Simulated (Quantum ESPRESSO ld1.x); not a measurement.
Species: Sm I. Configuration: [Xe] 4f6.5 6s1.5 (fractional occupations, a model configuration).

Calculated with ld1.x of Quantum ESPRESSO 7.5: scalar-relativistic Kohn-Sham, LDA (Slater exchange, Perdew-Zunger correlation), spin-unpolarised, spherical densities, point nucleus.

Energy parts (hartree):
| part | energy |
|---|---|
| total | -10419.960 |
| kinetic | 11136.335 |
| electron-nucleus | -25380.353 |
| Hartree | 4052.216 |
| exchange-correlation | -228.158 |

Orbitals (lengths in bohr, moments of r in powers of bohr; r(max) is where P^2 peaks; r(90%) holds 90 % of the orbital's charge):
orbital  occ.  eigenvalue (hartree)   r(max)      <r>  r(90%)
1s          2              -1713.70  0.01450  0.02276  0.0411
2s          2              -279.985  0.08222  0.09707   0.150
2p          6              -249.857  0.06636  0.08550   0.139
3s          2              -61.2310   0.2339   0.2552   0.374
3p          6              -51.8127   0.2292   0.2535   0.379
3d         10              -39.0336   0.1876   0.2311   0.360
4s          2              -12.0586   0.5395   0.5797   0.833
4p          6              -8.96291   0.5630   0.6139   0.894
4d         10              -4.62012   0.5875   0.6719    1.01
4f        6.5              -0.00560   0.6158    1.123    2.02
5s          2              -1.52166    1.262    1.418    2.05
5p          6              -0.79467    1.441    1.684    2.49
6s        1.5              -0.12225    3.723    4.440    6.61

The highest occupied level is 4f at -0.152 eV. Summed over all electrons, <r^2> = 80.85 bohr^2, which gives a Langevin (diamagnetic) susceptibility term of -64 x 10^-6 cm^3/mol. The density falls to 0.001 e/bohr^3 at r = 5.10 bohr.

The run behind this took 0.91 s of wall time on one thread (processor not recorded).
